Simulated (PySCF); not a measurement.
## Exercise with solution: dipole moment from atomic charges

B(H)2(F)(NH3) (BFH5N), SMILES BF.N (of its parts, which are bonded in the computed structure), neutral, multiplicity 1. Atoms are numbered in the order given.

```xyz
8

B      0.6492    -0.2647     0.0000
H      1.2974    -0.2320     1.0229
H      1.2974    -0.2320    -1.0229
F     -0.3754    -1.2201     0.0000
N     -0.1911     1.1857     0.0000
H     -0.7852     1.2452    -0.8232
H      0.4457     1.9774     0.0000
H     -0.7852     1.2452     0.8232
```
Charge 0, spin multiplicity 1.

Coordinates come from a B3LYP-D3(BJ)/def2-TZVP optimisation.

Charges (e) from PySCF with r2SCAN/def2-TZVPD:

| atom | IAO | ESP fit |
|---|---|---|
| B1 | 0.111 | 0.617 |
| H2 | -0.060 | -0.250 |
| H3 | -0.060 | -0.250 |
| F4 | -0.424 | -0.407 |
| N5 | -0.477 | -0.759 |
| H6 | 0.302 | 0.356 |
| H7 | 0.305 | 0.337 |
| H8 | 0.302 | 0.356 |

The dipole moment of the full density is 5.55 D.

What dipole moment does each set of point charges give, and which comes closer to that of the density?


μ = Σ q r, and 1 e Å = 4.8032 D.
IAO: Σ q r = (-0.172, 1.305, 0.000) e Å, |μ| = 6.32 D.
ESP fit: Σ q r = (-0.359, 1.102, 0.000) e Å, |μ| = 5.57 D.
ESP fit comes closer in size. Point charges leave out the atoms' own dipoles (lone pairs, polarised bonds); fits to the potential absorb them, partitions of the density don't.
